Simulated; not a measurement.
Reactions of `[SiH3]B[SiH2][SiH3]`.

Isolated molecules relaxed with PBE0-D4/def2-TZVP; ΔE leaves out vibrations. CBS: MP2 limit from def2 TZ/QZ plus the TZ coupled-cluster correction, frozen cores. This one scheme is used for every species. DFT in def2-TZVPP. For As outer-core shells are correlated without core-valence functions, which leaves a few kJ/mol of doubt a bond. Scalar relativity is left out up to krypton. Each species was taken in one conformer, which may not be the lowest.

```tsv
reaction	PBE-D4 (eV)	PBE0-D4 (eV)	CCSD(T)/CBS(def2) (eV)
`[SiH3]B[SiH2][SiH3]` + `BB1CC1` → `[SiH3]BB1CC1` + `B[SiH2][SiH3]`	-0.08	-0.07	-0.07
`[SiH3]B[SiH2][SiH3]` + `BN[SiH2]Cl` → `BN([SiH3])[SiH2]Cl` + `[SiH3]B[SiH3]`	-0.02	-0.10	-0.28
`[SiH3]B[SiH2][SiH3]` + `O[SiH3]` → `[SiH3]BO[SiH3]` + `[SiH3][SiH3]`	-1.29	-1.34	-1.42
`[SiH3]B[SiH2][SiH3]` + `[OH][Zn][O][SiH3]` → `[SiH3][O][Zn][O][SiH3]` + `[SiH3]B[SiH3]`	-0.60	-0.74	-0.96
`[SiH3]B[SiH2][SiH3]` + BH₃ → `BB[SiH3]` + `[SiH3][SiH3]`	-0.29	-0.25	-0.19
`[SiH3]B[SiH2][SiH3]` + `BO` → `BOB[SiH3]` + `[SiH3][SiH3]`	-0.89	-0.97	-1.09
`[SiH3]B[SiH2][SiH3]` + `OB(O)O[SiH3]` → `OB(O[SiH3])O[SiH3]` + `B[SiH2][SiH3]`	-0.61	-0.70	-0.86
`[SiH3]B[SiH2][SiH3]` + `OCO` → `OCOB[SiH3]` + `[SiH3][SiH3]`	-1.30	-1.32	-1.42
`[SiH3]B[SiH2][SiH3]` + `C[AsH]C` → `C[As](C)[SiH3]` + `B[SiH2][SiH3]`	-0.29	-0.32	-0.36
`[SiH3]B[SiH2][SiH3]` + CH₃NH₂ → `CNB[SiH3]` + `[SiH3][SiH3]`	-1.65	-1.66	-1.71
```

Largest T1 diagnostic: 0.016, for `[OH][Zn][O][SiH3]`.

Wall times of runs on species here (4 to 13 atoms): PBE-D4/def2-TZVPP single point (24 runs), 0.65 to 7.5 s each on 2 to 4 threads, plus one NVIDIA H100 GPU for 2 of the runs; PBE0-D4/def2-TZVP vibrational analysis (20 runs), 3.5 s to 3.5 min each on 2 to 4 threads, plus one NVIDIA H100 GPU for one of the runs. They ran on various AMD EPYC, Arm Neoverse and Intel Xeon processors (where recorded). Some hosts and some GPUs were shared with other jobs. The program was a development build.
